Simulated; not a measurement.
Values are calculated unless marked as measured or tabulated.
Species: U II. Configuration: [Rn] 5f3 7s2. Code: a radial shooting solver on a logarithmic mesh with Libxc functionals. Model: scalar-relativistic Kohn-Sham, Slater X-alpha with alpha = 0.667, spin-polarised, spherical densities, finite nucleus; open shells are filled with parallel spins first (spin-orbit coupling, left out, can overturn this in heavy ions); Fermi nuclear charge, rms radius 5.8571 fm.

Unscreened Slater integrals over Kohn-Sham orbitals (hartree). They are taken over the spin-up orbitals.

| integral | value |
|---|---|
| F0(7s,7s) | 0.24414 |
| F0(7s,5f) | 0.30431 |
| G3(7s,5f) | 0.023801 |
| F0(7s,6p) | 0.29707 |
| G1(7s,6p) | 0.030602 |
| F0(7s,6s) | 0.30431 |
| G0(7s,6s) | 0.012952 |
| F0(5f,5f) | 0.62987 |
| F2(5f,5f) | 0.30745 |
| F4(5f,5f) | 0.19829 |
| F6(5f,5f) | 0.14463 |
| F0(5f,6p) | 0.54270 |
| F2(5f,6p) | 0.25227 |
| G2(5f,6p) | 0.18437 |
| G4(5f,6p) | 0.13318 |
| F0(5f,6s) | 0.61606 |
| G3(5f,6s) | 0.20707 |
| F0(6p,6p) | 0.49888 |
| F2(6p,6p) | 0.27248 |
| F0(6p,6s) | 0.54467 |
| G1(6p,6s) | 0.33933 |
| F0(6s,6s) | 0.61244 |

Derived for the open shells (J is the average intra-shell exchange parameter used in DFT+U). 5f: F4/F2 = 0.645, F6/F2 = 0.470, J = (286 F2 + 195 F4 + 250 F6)/6435 = 0.02529 hartree.

The run behind this took 0.35 s on one thread (processor not recorded).
